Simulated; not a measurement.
An input meant for the cluster Rb2Pb2Br6 (charge 0, singlet).

```yaml
crystal:
  periodic: [false, false, false]
  atoms:
    - {symbol: Rb, position_ang: [2.631918, -1.576641, -0.507265]}
    - {symbol: Rb, position_ang: [1.480169, 3.331252, 1.383621]}
    - {symbol: Pb, position_ang: [-1.364981, -2.370523, 0.716764]}
    - {symbol: Pb, position_ang: [-0.932196, 1.151132, -1.142237]}
    - {symbol: Br, position_ang: [-0.390203, -2.053074, -1.927462]}
    - {symbol: Br, position_ang: [-3.336642, -0.153134, -0.121787]}
    - {symbol: Br, position_ang: [1.042046, -3.753247, 1.456250]}
    - {symbol: Br, position_ang: [-1.431096, 3.700421, 0.008153]}
    - {symbol: Br, position_ang: [2.171684, 1.644093, -1.347304]}
    - {symbol: Br, position_ang: [0.129310, 0.079732, 1.481276]}
basis:
  gaussian: {orbitals: def2-TZVPP}
hamiltonian: {xc: {name: HF}}
correlation: {method: mp2, frozen_orbitals: {Rb: 0}}
scf: {lower_state_search: light}
output: {forces: true}
```

```sh
$ dft run in.yaml --threads 6 --pin off --events-out ev --progress --plain --max-ram 7833MiB
```

Shortened log:

```
Functional definition: HF
Error: "frozen_orbitals" has no count for Pb
```

In this input frozen orbitals are typed for one element alone, and the program wants a count for each (the count typed has to fit that element's core, too). The input was rejected before any iteration.

Timing: the calculation behind this (10 atoms in its input) lasted 0.31 s of wall time on 6 threads of AMD EPYC. The host was shared with other jobs. The program was a development build.
